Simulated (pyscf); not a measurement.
H₃C–CH₂–O⁻ → H₂C⁻–CH₂–OH, a hydrogen shift (singlet surface; C–H broken, H–O formed). PySCF, gas phase, ωB97X-D3(BJ)/def2-SVPD geometries. MP2 and CC: frozen core, UHF for open shells. ΔMP2 is the change of the MP2 total energy from the triple- to the quadruple-zeta basis. Energies in kcal/mol from the reactant's lowest minimum found.

Small-basis levels: PySCF, no dispersion term, spherical d functions. AM1 to PM7: differences of heats of formation from MOPAC. Cost: rough CPU time at the saddle relative to B3LYP/6-31G*, from one job on a shared machine.

| level | barrier | reaction energy | cost |
|---|---|---|---|
| HF/STO-3G | 34.2 | +13.0 | 0.04 |
| BP86/6-31G* | 35.3 | +31.5 | 1 |
| PBE/6-31G* | 35.2 | +31.5 | 1 |
| B3LYP/LANL2DZ | 34.7 | +24.6 | 0.8 |
| M06-2X/6-31G* | ___ | +29.5 | 3 |
| B3LYP/6-311+G** | ___ | +22.3 | 2 |
| PBE/def2-SVP | 32.1 | +25.7 | 2 |
| PM3 | 39.7 | +25.5 | – |
| PM7 | 36.3 | +19.0 | – |
| CCSD(T)/def2-TZVPPD + ΔMP2(QZVPPD) | ___ | +21.7 | – |

Problem. What belongs in the gaps?

Solution. 
- M06-2X/6-31G*, barrier: 37.9
- B3LYP/6-311+G**, barrier: 38.2
- CCSD(T)/def2-TZVPPD + ΔMP2(QZVPPD), barrier: 36.9

Against the last row the barrier runs from -4.8 (PBE/def2-SVP) to +2.8 kcal/mol (PM3); PM7 happens to lie closest here (0.7 kcal/mol apart). CCSD(T)/def2-TZVPPD + ΔMP2(QZVPPD) has limits of its own. On the reactant side the descent stops at ethoxide with its methyl group eclipsed, a saddle of methyl rotation and not a second conformer, 3.6 kcal/mol over the staggered minimum and 35.0 kcal/mol under the saddle at ωB97X-D3(BJ). This is the saddle that the search found; another between the same sides may lie lower. The CCSD(T) − MP2 part came from the unnamed code, without density fitting, on the same reference.
